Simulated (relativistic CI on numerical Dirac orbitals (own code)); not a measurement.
Computed by Dirac-Coulomb-Breit CI, orbitals from a KLI potential per configuration, model QED (radiative potential, 1s self-energy scaled to tabulated hydrogen-like ionisation energies), valence Slater integrals scaled by 0.85, P86 correlation energy added to each configuration (own radial code, finite nucleus).

Configuration list (outside the closed core [Xe] 4f14 5d10 6s2): 5f12 6p6, 5f11 6p6 6d, 5f11 6p6 7s, 5f11 6p6 7p, 5f12 6p5 6d, 5f11 6p6 5g, 5f13 6p5, 5f11 6p6 8s, 5f11 6p6 7d, 5f11 6p6 6f, 5f12 6p5 7s, 5f11 6p6 9s, 5f11 6p6 8d, 5f11 6p6 9d, 5f11 6p6 6g, 5f10 6p6 7s 7p. Double excitations out of closed p, d and f shells are left out; levels of such configurations are missing from the list, as are those of other unlisted configurations, and high levels can miss mixing partners.

Correlation outside the listed configurations is missing or only estimated: errors of thousands of cm⁻¹ between configurations and terms are usual at this charge. Rates and lifetimes follow the computed energies and can be off by large factors. The fine structure of a lone outer electron comes out too small, for d and f at times inverted, and misplaced configurations move strength between like terms.

Outline of the computed level scheme of Md IV. Lowest level of each configuration: 5f12 6p6 3H_6 at 0.0000 eV; 5f11 6p6 6d 5G°_6 at 8.2764 eV; 5f11 6p6 7s 5I°_8 at 9.5875 eV.

Some strong electric-dipole decays among the lowest 45 levels: 5f11 6p6 6d 3I°_7 → 5f12 6p6 3H_6 (2.9e+07 s⁻¹); 5f11 6p6 7s 3I°_7 → 5f12 6p6 3H_6 (2.2e+07 s⁻¹); 5f11 6p6 7s 3G°_5 → 5f12 6p6 3F_4 (2.0e+07 s⁻¹); 5f11 6p6 6d 5G°_6 → 5f12 6p6 3H_6 (1.9e+07 s⁻¹); 5f11 6p6 7s 3I°_7 → 5f12 6p6 3H_6 (1.6e+07 s⁻¹); 5f11 6p6 6d 5G°_5 → 5f12 6p6 3F_4 (8.3e+06 s⁻¹); 5f11 6p6 6d 3H°_6 → 5f12 6p6 3H_6 (8.1e+06 s⁻¹); 5f11 6p6 6d 3G°_5 → 5f12 6p6 3F_4 (7.1e+06 s⁻¹).

Rates of lines that live on the mixing of spin multiplicities can be off by large factors.

LS names give the leading component of a level, which can be under half, so a name can repeat, a term be missing and a line seem to break the LS rules.

Run time: the calculation behind this took 6.3 s of wall time on one thread of Intel Xeon 6975P-C (Granite Rapids). The host was shared with other jobs, which can slow a run.
